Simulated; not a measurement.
The cluster B₇C₂⁻, relaxed as a singlet with RKS B3LYP-D4/def2-SVPD, starting from the GFN1-xTB geometry. Force threshold 0.02 eV/Å.

The restricted singlet is unstable towards broken spin symmetry in Hartree–Fock (as tested in another run); at B3LYP-D4/def2-SVPD this wasn't settled. Another isomer (singlet) lies 3.52 eV lower at PBE0-D4/def2-TZVPD; other spin states weren't run for this one.

Start:

```csv
atom,x (Å),y (Å),z (Å)
B1,-0.853,-1.917,0.825
B2,0.031,-2.228,-0.337
B3,-0.483,1.842,0.869
B4,-1.238,-0.612,1.490
B5,0.847,-1.344,-1.259
B6,0.445,2.247,-0.265
B7,1.104,1.283,-1.238
C8,1.237,-0.046,-1.581
C9,-1.090,0.775,1.496
```

Question: Estimate the energy that the relaxation releases and the steps that it takes.

Answer: 3.5 kcal/mol, in 6 steps; 16 s on 4 threads of Arm Neoverse V2 on a shared host. No frequencies were taken in this run, so the end may be a saddle point.

Question: Does the start keep its bonding?

Answer: By distances, no bond broke or formed. The bond that changes most is B1–B4, from 1.51 to 1.55 Å (atoms count from 1).

Question: Predict the relaxed structure.

Answer: 
Cartesian coordinates in Å:
```
B -0.872 -1.978 0.845
B 0.026 -2.295 -0.343
B -0.530 1.909 0.933
B -1.210 -0.593 1.462
B 0.832 -1.315 -1.238
B 0.432 2.182 -0.256
B 1.168 1.310 -1.311
C 1.274 -0.033 -1.627
C -1.119 0.812 1.536
```
Bond lengths: 5 × B–B 1.52 to 1.55 Å; 4 × B–C 1.38 to 1.41 Å.
